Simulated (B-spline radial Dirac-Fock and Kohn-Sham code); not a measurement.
**Cross section and asymmetry of the 5f7/2 subshell of Bk⁶⁺**

System: berkelium as Bk⁶⁺, configuration [Rn] 5f5. The computed 5f7/2 threshold is 88.58 eV; without correlation, outer thresholds are uncertain by 1 to 2 eV. With an open shell the threshold is an average over the terms of the final ion.

Model: independent-particle photoionisation in a Dirac-Hartree-Slater potential with a Latter tail, all multipoles, thresholds from Dirac-Fock ΔSCF. Program: a radial B-spline solver. Interchannel coupling and autoionising resonances are not included, so magnitudes near threshold are approximate.

```
kinetic energy (eV)  σ (Mb)      β
                1.5    6.86   0.41
                1.9    6.79   0.40
                2.3    6.70   0.39
                2.9    6.59   0.38
                3.7    6.45   0.37
                4.6    6.27   0.36
                5.7    6.06   0.35
                7.2    5.79   0.35
                9.0    5.46   0.34
               11.2    5.06   0.34
               14.0    4.59   0.35
               17.5    4.04   0.36
               21.9    3.46   0.38
               27.4    2.84   0.43
               34.2    2.19   0.49
               42.8    1.57   0.59
               53.5    1.02   0.73
               66.9   0.570   0.93
               83.7   0.259   1.24
              104.7  0.0874   1.66
              130.9  0.0270   0.98
              163.6  0.0328  -0.99
              204.6  0.0654  -0.63
              255.8  0.0976  -0.19
              319.9   0.115   0.13
              400.0   0.115   0.38
```

The cross section has a minimum of 0.027 Mb near 131 eV kinetic energy, a Cooper minimum, where a dipole matrix element changes sign; it needs a radial node in the bound orbital. It is largest at the lowest energy, 6.86 Mb. β ranges from -0.99 (at 163.6 eV) to 1.66.

Run: 6.9 s of CPU time on 1 thread of Neoverse-V1 (shared host), peak memory 0.43 GiB.
